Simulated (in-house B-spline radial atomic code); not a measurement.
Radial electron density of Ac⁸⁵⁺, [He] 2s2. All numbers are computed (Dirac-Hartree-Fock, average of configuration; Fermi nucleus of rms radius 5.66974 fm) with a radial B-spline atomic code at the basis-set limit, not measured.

Columns: r (bohr), 4πr²n(r) (electrons per bohr), bar.

```
 0.00026     2.56 #
  0.0003    3.195 #
0.000347    3.989 #
0.000401    4.959 ##
0.000463     6.14 ##
0.000535    7.588 ###
0.000618    9.347 ###
0.000714    11.48 ####
0.000825    14.06 #####
0.000954    17.17 ######
  0.0011     20.8 ########
 0.00127    25.13 #########
 0.00147    30.31 ###########
  0.0017     36.3 #############
 0.00196    43.03 ################
 0.00227    50.88 ###################
 0.00262     59.4 ######################
 0.00303    68.79 #########################
  0.0035    78.62 #############################
 0.00405    88.76 ################################
 0.00468    98.51 ####################################
  0.0054    107.2 #######################################
 0.00624    114.4 ##########################################
 0.00721      119 ############################################
 0.00834    120.3 ############################################
 0.00963    117.5 ###########################################
  0.0111    110.7 #########################################
  0.0129    99.23 ####################################
  0.0149    85.11 ###############################
  0.0172    69.63 #########################
  0.0198    55.08 ####################
  0.0229    42.85 ################
  0.0265    35.08 #############
  0.0306    32.32 ############
  0.0354    33.45 ############
  0.0409    36.18 #############
  0.0472    37.76 ##############
  0.0546     36.1 #############
  0.0631    30.67 ###########
  0.0729    22.71 ########
  0.0842     14.4 #####
  0.0973    7.641 ###
   0.112    3.407 #
    0.13    1.146 
    0.15   0.3106 
   0.173  0.06333 
     0.2 0.008951
```

On this grid the curve has 2 maxima, near 0.00834, 0.0472 bohr.

The 2s1/2 radial function P(r) = rR(r), positive near the nucleus, with its small component Q(r) (sign convention: Q ≈ (P' + κP/r)/2c):

```json
{"r (bohr)": "0.000225", "P": "0.3713", "Q": "-0.1206"}
{"r (bohr)": "0.0003", "P": "0.4621", "Q": "-0.158"}
{"r (bohr)": "0.000401", "P": "0.573", "Q": "-0.2026"}
{"r (bohr)": "0.000535", "P": "0.706", "Q": "-0.2553"}
{"r (bohr)": "0.000714", "P": "0.8648", "Q": "-0.3183"}
{"r (bohr)": "0.000954", "P": "1.052", "Q": "-0.3933"}
{"r (bohr)": "0.00127", "P": "1.266", "Q": "-0.4802"}
{"r (bohr)": "0.0017", "P": "1.509", "Q": "-0.5824"}
{"r (bohr)": "0.00227", "P": "1.766", "Q": "-0.6963"}
{"r (bohr)": "0.00303", "P": "2.017", "Q": "-0.8192"}
{"r (bohr)": "0.00405", "P": "2.23", "Q": "-0.9443"}
{"r (bohr)": "0.0054", "P": "2.344", "Q": "-1.057"}
{"r (bohr)": "0.00721", "P": "2.283", "Q": "-1.138"}
{"r (bohr)": "0.00963", "P": "1.946", "Q": "-1.159"}
{"r (bohr)": "0.0129", "P": "1.223", "Q": "-1.089"}
{"r (bohr)": "0.0172", "P": "0.09106", "Q": "-0.9041"}
{"r (bohr)": "0.0229", "P": "-1.371", "Q": "-0.6044"}
{"r (bohr)": "0.0306", "P": "-2.909", "Q": "-0.2251"}
{"r (bohr)": "0.0409", "P": "-4.018", "Q": "0.1362"}
{"r (bohr)": "0.0546", "P": "-4.201", "Q": "0.3608"}
{"r (bohr)": "0.0729", "P": "-3.345", "Q": "0.3848"}
{"r (bohr)": "0.0973", "P": "-1.937", "Q": "0.2577"}
{"r (bohr)": "0.13", "P": "-0.749", "Q": "0.1085"}
{"r (bohr)": "0.173", "P": "-0.1759", "Q": "0.02689"}
```

A run of the calculation behind this took 0.22 s (wall time) on one thread (processor not recorded).
